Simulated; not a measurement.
Reactions of `F[Si](F)(F)[SeH]`.

Gas-phase electronic energies from the program, PBE0-D4/def2-TZVP geometries. CCSD(T)/CBS is the MP2 limit (def2-TZVPP, def2-QZVPP) plus CCSD(T) − MP2 in def2-TZVPP, frozen cores. This one scheme is used for every species. DFT in def2-TZVPP. No spin–orbit coupling; open shells (•) take unrestricted orbitals. For Ge, Se outer-core shells are correlated without core-valence functions, which leaves a few kJ/mol of doubt a bond. Scalar relativity is left out up to krypton. One conformer a species, not always the lowest.

```json
{"reaction": "`F[Si](F)(F)[SeH]` + GeH₄ → `[GeH3][SeH]` + `F[SiH](F)F`", "ωB97M-V (kJ/mol)": "0"}
{"reaction": "`F[Si](F)(F)[SeH]` + PH₃ → `P[SeH]` + `F[SiH](F)F`", "ωB97M-V (kJ/mol)": "39"}
{"reaction": "`F[Si](F)(F)[SeH]` + NH₃ → `N[Si](F)(F)F` + H₂Se", "ωB97M-V (kJ/mol)": "-21"}
{"reaction": "`F[Si](F)(F)[SeH]` + `F[C](F)F`• → `F[Si](F)(F)[Se]`• + trifluoromethane", "ωB97M-V (kJ/mol)": "-121"}
{"reaction": "`F[Si](F)(F)[SeH]` + `C=N` → `N=C[SeH]` + `F[SiH](F)F`", "ωB97M-V (kJ/mol)": "79"}
{"reaction": "`F[Si](F)(F)[SeH]` + tert-butylamine → `CC(C)(C)N[Si](F)(F)F` + H₂Se", "ωB97M-V (kJ/mol)": "-26"}
{"reaction": "`F[Si](F)(F)[SeH]` + CH₃NH₂ → `CN[Si](F)(F)F` + H₂Se", "ωB97M-V (kJ/mol)": "-24"}
{"reaction": "`F[Si](F)(F)[SeH]` + `CO[SiH](Cl)Cl` → `CO[Si](Cl)(Cl)[SeH]` + `F[SiH](F)F`", "ωB97M-V (kJ/mol)": "-1"}
{"reaction": "`F[Si](F)(F)[SeH]` + `N=C=O` → `O=C=N[Si](F)(F)F` + H₂Se", "ωB97M-V (kJ/mol)": "-44"}
```

**Question.** Give the CCSD(T)/CBS values in the same order. (An estimate is asked.)

**Answer.** The program gave: -3, 37, -19, -112, 78, -23, -22, -5, -43 kJ/mol.

Largest T1 diagnostic: 0.018, for `N=C=O`.

Wall times of runs on species here (3 to 19 atoms): PBE0-D4/def2-TZVPP single point (22 runs), 0.46 to 15 s each on 2 to 5 threads, plus one NVIDIA H100 GPU for 2 of the runs; PBE0-D4/def2-TZVP vibrational analysis (20 runs), 4.5 s to 5.1 min each on 2 to 4 threads. They ran on various AMD EPYC, Arm Neoverse and Intel Xeon processors (where recorded). Some hosts and some GPUs were shared, and the program was a development build.
